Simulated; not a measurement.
```yaml
crystal:
  periodic: [false, false, false]
  atoms:
    - {symbol: W, position_ang: [0.002433, -0.240458, -0.247924]}
    - {symbol: P, position_ang: [-0.016326, 0.107655, 2.275998]}
    - {symbol: H, position_ang: [1.044941, 0.886441, 2.874132]}
    - {symbol: H, position_ang: [-1.091274, 0.879163, 2.858859]}
    - {symbol: C, position_ang: [0.015142, 0.078849, -2.242228]}
    - {symbol: O, position_ang: [0.022151, 0.352283, -3.389968]}
    - {symbol: C, position_ang: [2.057428, -0.276732, -0.139747]}
    - {symbol: O, position_ang: [3.232723, -0.288390, -0.082407]}
    - {symbol: C, position_ang: [-2.053898, -0.272360, -0.168200]}
    - {symbol: O, position_ang: [-3.229895, -0.281294, -0.127407]}
    - {symbol: C, position_ang: [0.006704, 1.854624, -0.375198]}
    - {symbol: O, position_ang: [0.010264, 3.006776, -0.617961]}
    - {symbol: C, position_ang: [0.000326, -2.313995, -0.295803]}
    - {symbol: O, position_ang: [-0.000728, -3.492573, -0.322125]}
basis:
  gaussian: {orbitals: def2-TZVPD, initial_orbitals: start.molden}
total_charge: -1
magnetization: {spin_polarized: true, initial_magnetization: 2}
hamiltonian: {xc: pbe0, dispersion: d4}
scf: {omitted_lower_state_checks: [starts]}
output: {orbitals: {seedname: orbitals}}
```

The file start.molden holds the orbitals of an earlier run on this structure, at another level or in another basis.

```sh
$ dft run in.yaml --threads 4 --pin off --events-out ev --progress --plain --max-ram 6963MiB
```

Q: Does this run fit into the memory that it is given?

A: No. It has 489 basis functions, and the program plans for 8 GiB where 7 GiB are given.

The PBE0-D4/def2-TZVPD single point behind this (14 atoms in its input) lasted 14 s of wall time on 4 threads of Arm Neoverse V1. The host was shared with other jobs. The program was a development build.
